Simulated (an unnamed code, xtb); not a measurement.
One start, two levels: C2H8Ge2 (intended: SMILES C=[CH][GeH2][GeH3]), torsions set: C1-C2-Ge3-Ge4 = 60 deg, C2-Ge3-Ge4-H10 = -60 deg.

```xyz
12

C      1.0754    -1.7780     0.2687
C      1.1624    -0.8138    -0.6462
Ge    -0.3548     0.2969    -1.0488
Ge    -1.0354     1.4537     0.9322
H      1.9380    -2.3988     0.4878
H      0.1475    -1.9548     0.8036
H      2.0961    -0.6479    -1.1735
H      0.0339     1.3251    -2.1414
H     -1.5209    -0.5875    -1.5587
H     -1.4205     0.4216     2.0226
H     -2.2573     2.3518     0.6116
H      0.1358     2.3317     1.4420
```
Charge 0, spin multiplicity 1.

With GFN2-xTB (xtb) the first stationary point (minimum) lies 20.52 kJ/mol below the start; the intended bonds are there; point group Cs.

Q: What does B3LYP (VWN5)/def2-TZVP, restricted in the unnamed code give from the same start?

A: The same connectivity: the first stationary point (minimum) lies 10.29 kJ/mol below the start; the intended bonds are there; point group C1.
Bonds (Å): C1–C2 1.330, C1–H5 1.086, C1–H6 1.085, C2–Ge3 1.955, C2–H7 1.087, Ge3–Ge4 2.449, Ge3–H8 1.544, Ge3–H9 1.543, Ge4–H10 1.541, Ge4–H11 1.541, Ge4–H12 1.542; angles (°): C2–C1–H5 121.8, C2–C1–H6 122.2, H5–C1–H6 115.9, C1–C2–Ge3 123.9, C1–C2–H7 118.8, Ge3–C2–H7 117.3, C2–Ge3–Ge4 111.4, C2–Ge3–H8 109.6, C2–Ge3–H9 108.3, Ge4–Ge3–H8 108.7, Ge4–Ge3–H9 110.1, H8–Ge3–H9 108.6, Ge3–Ge4–H10 110.7, Ge3–Ge4–H11 110.8 (the first ones only).  Bonds are judged by distance (1.2 times the sum of covalent radii, 1.32 for bridging hydrogen, 1.5 where pieces are held stiffly; atoms across a flat four-ring of two O, N, S or halogen bridges, and doubly bridged s-block atoms, are not joined).
